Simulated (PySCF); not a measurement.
B(H)2(F)(SH2) (BFH4S), SMILES BF.S (of its parts, which are bonded in the computed structure), neutral, multiplicity 1.

The structure is a stationary point at B3LYP-D3(BJ)/def2-TZVP.

Calculation: CAM-B3LYP/def2-TZVPD run with PySCF.

Isolated molecule, no solvent.

Estimate the frontier levels, gap, dipole moment and polarisability. (An estimate is asked for; the answer gives what the named calculation found.)


| Property | Value |
|---|---|
| highest occupied level | -9.71 eV |
| lowest empty level | 0.20 eV |
| orbital gap | 9.92 eV |
| dipole moment | 2.28 D |
| quadrupole, principal values (traceless, Buckingham form, about the centre of nuclear charge) | -5.83, 2.64, 3.20 D·Å |
| mean static polarisability | 43.2 bohr³ (6.40 Å³) |
| polarisability, principal values | 37.9, 38.8, 52.8 bohr³ |
